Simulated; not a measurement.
A set of 12 reactions (group exchange), with CCSD(T)/CBS values in kJ/mol:

```
                                                                      reaction      ΔE
                                     `CBC[SiH2]C` + `CF` → `C[SiH2]CF` + `CBC`    35.4
                             `[BH2][GaH2]` + `N[SiH3]` → `B[SiH2]N` + `[GaH3]`    15.8
                             `SC[O][SnH3]` + `CSC=O` → `C[S][SnH3]` + `O=COCS`   -38.3
                   `C[SiH2]BO[SiH3]` + `CC(N)S` → `C[SiH2]C(C)S` + `NBO[SiH3]`  -215.9
                   `C[SiH](F)C#N` + `Oc1ccncc1` → `C[SiH](O)F` + `N#Cc1ccncc1`  -116.0
                                     `CB/C=C/O` + `COBO` → `CBBO` + `CO/C=C/O`   290.5
                     `C[S][GaH2]` + `CC(C)(C)CO` → `C[C](C)([GaH2])CO` + `CSC`   107.9
                         `BC(F)BC` + `C/C=C(\F)OC` → `BO/C(F)=C/C` + `CBC(C)F`  -173.1
                                             `S[Si]S` + `CC` → `CC[Si]S` + H₂S   116.0
`N#[C][Sn]([C]#N)([C]#N)[C]#N` + `CCOC` → `COCCC#N` + `N#[C][SnH]([C]#N)[C]#N`     8.1
                             `C[SiH2]CF` + `FC(I)CI` → `FC[SiH2]CI` + `CC(F)I`    -3.1
                                 `OC[AsH2]` + `CC(C)C` → `[AsH3]` + `CC(C)CCO`    -7.6
```

Calculated with an electronic-structure code (gas phase, PBE0-D4/def2-TZVP geometries, no zero-point term in ΔE). CCSD(T)/CBS adds triple-zeta CCSD(T) − MP2 to the extrapolated MP2 energy (def2 sets, frozen cores). Small cases extrapolate CCSD(T) itself. Double bonds are as drawn, so ΔE can hold a change between cis and trans. DFT in def2-TZVPP. B3LYP here is the variant with VWN-RPA as its local correlation; programs differ in this. Elements past krypton have def2 core potentials. For As, Ga, I, Sn outer-core shells are correlated without core-valence functions, which leaves a few kJ/mol of doubt a bond. Scalar relativity is left out up to krypton. Each species was taken in one conformer, which may not be the lowest. Close contacts that the SMILES don't draw, and that count in the energies: O···Ga 2.22 Å in `C[C](C)([GaH2])CO`.

(1) Give the mean, mean absolute and largest difference (level minus CCSD(T)/CBS, kJ/mol) for: PBE-D4, PBE0-D4, B3LYP-D4, ωB97X-V, ωB97M-V, PBE, r2SCAN, B3LYP, SCS-MP2/def2-TZVPP, CCSD/def2-TZVPP, HF/def2-QZVPP, SCS-MP2/def2-QZVPP, HF/CBS(def2), CCSD/CBS(def2). (Estimate.)

The largest T1 diagnostic in the set is 0.016, for `CSC=O` (customary mark 0.02).

CCSD(T)/CBS is a level of theory with its own doubt, and the functionals carry their triple-zeta basis error, so these figures describe this set and don't rank the functionals.

Results:

(1) The program gave:
```csv
level,mean,mean absolute,largest
PBE-D4,1.4,7.4,-15.1
PBE0-D4,-0.7,5.1,-16.9
B3LYP-D4,-0.2,3.5,-12.0
ωB97X-V,-1.8,5.4,-12.4
ωB97M-V,-1.6,3.7,-10.9
PBE,2.0,8.1,-14.4
r2SCAN,1.3,5.0,-13.4
B3LYP,0.7,5.2,-11.0
SCS-MP2/def2-TZVPP,-0.3,2.5,5.6
CCSD/def2-TZVPP,-1.5,2.3,-9.1
HF/def2-QZVPP,-1.8,6.9,-25.7
SCS-MP2/def2-QZVPP,0.0,2.6,-6.6
HF/CBS(def2),-1.8,6.9,-25.5
CCSD/CBS(def2),-0.9,1.2,-5.2
```

Wall times of runs on species here (3 to 18 atoms): PBE-D4/def2-TZVPP single point (47 runs), 0.2 to 17 s each on 2 to 4 threads, plus one NVIDIA H100 GPU for 6 of the runs; B3LYP-D4/def2-TZVPP single point (47 runs), 0.25 to 18 s each on 2 to 4 threads, plus one NVIDIA H100 GPU for 6 of the runs; B97M-V/def2-TZVPP single point (36 runs), 0.55 to 21 s each on 2 to 4 threads, plus one NVIDIA H100 GPU for 5 of the runs; MP2/def2-QZVPP single point (38 runs), 3.6 to 54 s each on 2 to 4 threads, plus one NVIDIA H100 GPU for 7 of the runs; CCSD(T)/def2-QZVPP single point (9 runs), 8 s to 11 min each on 2 to 4 threads, plus one NVIDIA H100 GPU for 2 of the runs; PBE0-D4/def2-TZVP vibrational analysis (31 runs), 2.9 s to 6.8 min each on 2 to 4 threads, plus one NVIDIA H100 GPU for one of the runs. They ran on various AMD EPYC, Arm Neoverse and Intel Xeon processors (where recorded). Some hosts and some GPUs were shared with other jobs. The program was a development build.
